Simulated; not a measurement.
Relaxation of WO2(CH3)2 (C₂H₆O₂W) with RKS PBE0-D4/def2-SVP.

```sh
$ dft run in.yaml --threads 4 --pin off --events-out ev --progress --plain --max-ram 3916MiB
```

```yaml
crystal:
  periodic: [false, false, false]
  atoms:
    - {symbol: W, position_ang: [0.810540, 0.004400, 0.566120]}
    - {symbol: O, position_ang: [0.657430, 0.007330, 2.244760]}
    - {symbol: O, position_ang: [2.329800, -0.000730, -0.163390]}
    - {symbol: C, position_ang: [-0.306500, 1.745330, -0.220820]}
    - {symbol: H, position_ang: [0.060600, 2.723110, 0.138760]}
    - {symbol: H, position_ang: [-1.379960, 1.726000, 0.058210]}
    - {symbol: H, position_ang: [-0.282090, 1.822470, -1.325930]}
    - {symbol: C, position_ang: [-0.304540, -1.746680, -0.204970]}
    - {symbol: H, position_ang: [-0.427820, -1.722840, -1.307360]}
    - {symbol: H, position_ang: [-1.327680, -1.836140, 0.211050]}
    - {symbol: H, position_ang: [0.170220, -2.722260, 0.003570]}
basis:
  gaussian: {orbitals: def2-SVP}
hamiltonian: {xc: pbe0, dispersion: d4}
scf: {lower_state_search: "off"}
output: {orbitals: {seedname: orbitals}}
relax: {f_tol: 0.02, max_steps: 100}
```

Hardware: 4 threads of Intel Xeon 6975P-C on a shared host. Wall time 6.5 s.

Positions (Å) and forces (eV/Å) at steps 1, 2, 3, 4, 6 of 6:

```xyz
11
step=1 energy=-8081.9047 eV
W     0.811    0.004    0.566   -4.633   -0.050   -3.229
O     0.657    0.007    2.245    0.890    0.012    1.501
O     2.330   -0.001   -0.163    1.729    0.004    0.310
C    -0.306    1.745   -0.221    0.360   -0.342    0.255
H     0.061    2.723    0.139    0.185   -0.135    0.147
H    -1.380    1.726    0.058    0.208   -0.317    0.199
H    -0.282    1.822   -1.326    0.249   -0.325    0.118
C    -0.305   -1.747   -0.205    0.345    0.346    0.253
H    -0.428   -1.723   -1.307    0.262    0.325    0.129
H    -1.328   -1.836    0.211    0.196    0.328    0.192
H     0.170   -2.722    0.004    0.208    0.152    0.125
11
step=2 energy=-8082.3499 eV
W     0.648    0.000    0.451    1.436    0.090    1.002
O     0.652    0.010    2.169   -0.016   -0.013   -0.874
O     2.260    0.001   -0.143   -0.824   -0.013    0.289
C    -0.290    1.739   -0.208   -0.387    0.398   -0.280
H     0.098    2.702    0.167    0.084   -0.199    0.053
H    -1.355    1.680    0.093    0.023    0.002   -0.016
H    -0.242    1.775   -1.313   -0.012   -0.020    0.044
C    -0.289   -1.741   -0.194   -0.406   -0.454   -0.276
H    -0.387   -1.676   -1.296   -0.006   -0.006    0.029
H    -1.304   -1.790    0.244    0.038    0.021   -0.026
H     0.210   -2.701    0.030    0.069    0.195    0.055
11
step=3 energy=-8082.3892 eV
W     0.665    0.003    0.463    0.158   -0.020    0.109
O     0.664    0.008    2.169    0.023    0.003   -0.167
O     2.264   -0.003   -0.132   -0.148    0.013    0.079
C    -0.309    1.734   -0.219   -0.092    0.201   -0.040
H     0.131    2.666    0.177   -0.017   -0.081   -0.024
H    -1.369    1.702    0.101    0.083   -0.010   -0.005
H    -0.268    1.781   -1.323    0.013   -0.017    0.062
C    -0.304   -1.735   -0.207   -0.076   -0.203   -0.081
H    -0.383   -1.699   -1.312    0.024    0.009    0.082
H    -1.321   -1.792    0.223    0.060    0.019   -0.010
H     0.230   -2.664    0.059   -0.027    0.087   -0.004
11
step=4 energy=-8082.3924 eV
W     0.658    0.001    0.458   -0.039    0.030   -0.030
O     0.661    0.008    2.161    0.015   -0.006    0.000
O     2.255    0.005   -0.133    0.004   -0.010    0.015
C    -0.311    1.745   -0.217   -0.024    0.049    0.019
H     0.148    2.668    0.175   -0.008   -0.038   -0.015
H    -1.365    1.723    0.117    0.035    0.003   -0.009
H    -0.280    1.789   -1.320    0.002   -0.004    0.020
C    -0.305   -1.748   -0.211    0.010   -0.058   -0.030
H    -0.367   -1.723   -1.315    0.005   -0.004    0.039
H    -1.325   -1.800    0.209    0.020    0.004   -0.004
H     0.232   -2.667    0.077   -0.020    0.033   -0.003
11
step=6 energy=-8082.3936 eV
W     0.646    0.002    0.448    0.003    0.004    0.000
O     0.655   -0.003    2.151   -0.006    0.001    0.008
O     2.244    0.013   -0.139    0.003   -0.004   -0.008
C    -0.317    1.757   -0.209   -0.006   -0.005    0.001
H     0.179    2.669    0.160   -0.003   -0.005   -0.002
H    -1.360    1.765    0.155    0.006    0.003   -0.001
H    -0.316    1.791   -1.313    0.000    0.000    0.004
C    -0.300   -1.759   -0.219   -0.001    0.003   -0.007
H    -0.325   -1.769   -1.323    0.002   -0.004    0.009
H    -1.332   -1.798    0.171    0.005   -0.001   -0.002
H     0.226   -2.668    0.118   -0.004    0.005   -0.003
```

In the def2 sets W takes a core potential; there is no spin–orbit coupling. The relaxation made no stability test and no search for a lower SCF solution.
